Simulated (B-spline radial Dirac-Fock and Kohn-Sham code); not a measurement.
**Scattering functions of Sg⁸¹⁺**

System: seaborgium as Sg⁸¹⁺ in the configuration [Ar] 3d7 (predicted ground configuration).

The run's input, task.json:

```json
{"items": [{
  "Z": 106,
  "q": 81,
  "cfg": [[1, 0, 2], [2, 0, 2], [2, 1, 6], [3, 0, 2], [3, 1, 6], [3, 2, 7]],
  "A": 269,
  "rrms": 5.9666,
  "do": ["scatter"],
  "s": [0.0, 0.05, 0.1, 0.15, 0.2, 0.25, 0.3, 0.35, 0.4, 0.45, 0.5, 0.6, 0.7, 0.8, 0.9, 1.0, 1.1, 1.2, 1.4, 1.6, 1.8, 2.0, 2.5, 3.0, 3.5, 4.0, 5.0, 6.0],
  "pz": [0, 0.1, 0.2, 0.3, 0.4, 0.5, 0.6, 0.8, 1.0, 1.2, 1.4, 1.6, 1.8, 2.0, 2.5, 3.0, 4.0, 5.0, 7.0, 10.0, 15.0, 20.0, 30.0, 40.0, 60.0, 100.0],
  "hv_scatter": [1000, 2000, 5000, 10000, 17479.3, 20000, 100000, 500000]
}]}
```

Command: `python xray_run.py task.json out`

The computed values come from an atomic code on a B-spline grid: relativistic Hartree-Fock (Dirac-Fock) wave functions, averaged over the configuration. f₀ is the Fourier transform of the spherical electron density, S the Waller-Hartree incoherent function, and s = sin θ/λ. The electron scattering factor follows from the Mott-Bethe formula f_e = 0.023934 Å⁻¹·(Z − f₀)/s².

```
s (Å⁻¹)      f₀       S  f_e (Å)
      0  25.000   0.000        –
   0.05  24.995   0.004  775.505
    0.1  24.982   0.017  193.909
   0.15  24.959   0.037   86.206
    0.2  24.927   0.066   48.510
   0.25  24.886   0.104   31.062
    0.3  24.836   0.149   21.584
   0.35  24.778   0.202   15.869
    0.4  24.710   0.263   12.160
   0.45  24.634   0.332    9.617
    0.5  24.549   0.409    7.798
    0.6  24.355   0.584    5.428
    0.7  24.127   0.788    3.999
    0.8  23.869   1.018    3.071
    0.9  23.580   1.274    2.435
      1  23.264   1.552    1.980
    1.1  22.921   1.852    1.643
    1.2  22.554   2.170    1.387
    1.4  21.755   2.855    1.029
    1.6  20.883   3.590    0.796
    1.8  19.957   4.358    0.636
      2  18.993   5.144    0.521
    2.5  16.527   7.103    0.343
      3  14.159   8.945    0.244
    3.5  12.048  10.601    0.184
      4  10.277  12.056    0.143
      5   7.778  14.431    0.094
      6   6.352  16.250    0.066
```

f₀ starts at the number of electrons, 25, and has fallen to half at s ≈ 3.39 Å⁻¹. The sum of ⟨r²⟩ over the electrons is 0.2478 bohr². For an ion f_e diverges as s goes to zero, because of the net charge.
